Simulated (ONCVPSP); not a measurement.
# Pseudopotential generation for Mo: ONCV, PBE, fully relativistic.

ONCVPSP 4.0.1 was run on this input:

```
# ATOM AND REFERENCE CONFIGURATION
# atsym  z   nc   nv     iexc    psfile
  Mo 42.00    8    1        4      upf
#
#   n    l    f
    1    0    2.00
    2    0    2.00
    2    1    6.00
    3    0    2.00
    3    1    6.00
    3    2   10.00
    4    0    2.00
    4    1    6.00
    4    2    4.00
#
# PSEUDOPOTENTIAL AND OPTIMIZATION
# lmax
    2
#
#   l,   rc,      ep,       ncon, nbas, qcut
    0    1.80    0.15    5    9    3.30
    1    1.80    0.29    4    8    4.20
    2    1.70    0.00    4    8    4.80
#
# LOCAL POTENTIAL
# lloc, lpopt,  rc(5),   dvloc0
    4    5    1.20    6.00
#
# VANDERBILT-KLEINMAN-BYLANDER PROJECTORs
# l, nproj, debl
    0    2    3.50
    1    2    0.80
    2    2    3.60
#
# MODEL CORE CHARGE
# icmod, fcfact, rcfact
    3    3.00    1.55
#
# LOG DERIVATIVE ANALYSIS
# epsh1, epsh2, depsh
   -2.00    5.00    0.02
#
# OUTPUT GRID
# rlmax, drl
    6.00    0.01
#
# TEST CONFIGURATIONS
# ncnf
    4
# nvcnf
#   n    l    f
    2
    4    2    5.00
    5    0    1.00
#
    1
    4    2    5.00
#
    1
    4    2    3.00
#
    2
    4    2    5.00
    5    1    1.00
#
```

Command:

```bash
oncvpspr.x < Mo.dat > Mo.out
```

The program printed (shortened: citation, most of the input echo, consistency checks and plot data are left out):

```
ONCVPSP  (Optimized Norm-Conservinng Vanderbilt PSeudopotential)
relativistic version 4.0.1

#   n    l    f        energy (Ha)
    1    0    2.00    -7.2880435D+02
    2    0    2.00    -1.0349918D+02
    2    1    6.00    -9.1349644D+01    -9.5265707D+01
    3    0    2.00    -1.8185316D+01
    3    1    6.00    -1.4407924D+01    -1.5052708D+01
    3    2   10.00    -8.7499809D+00    -8.8720580D+00
    4    0    2.00    -3.0398383D+00
    4    1    6.00    -2.0555601D+00    -2.1480457D+00
    4    2    4.00    -7.6160649D-01    -7.7081129D-01

Reference configufation results
  iterations    21
  all-electron total energy (Ha)   -4.04838076D+03

Begin loop to  construct optimized pseudo wave functions
and semi-local pseudopoentials for all angular momenta

WARNING wellstate: moderately localized bound state found for n= 5 l=  0
WARNING scattering state with energy  0.05000000
WARNING will be used for the first projector

   Wellstate for l =  0  n =  6 kap= -1
     eigenvalue =   0.0500
     asymptotic potential =   0.5500
     half-point radius =  4.7205

   Wellstate for l =  0  n =  8 kap= -1
     eigenvalue =   3.5500
     asymptotic potential =   4.0500
     half-point radius =  3.8238

Calculating optimized projector #   1

 for l=   0

    Fraction of norm inside rc  0.063181
    Optimizing pswf for qcut=   3.30 a_B^-1,  ecut=   5.44 Ha

optimize: ERROR ps0norm > uunorm, code will stop
```

The run stopped because the continuity conditions at rc already need more norm inside rc than the all-electron wave has, so norm conservation cannot be met.

The run took about 0.5 s on one core of a shared server CPU.
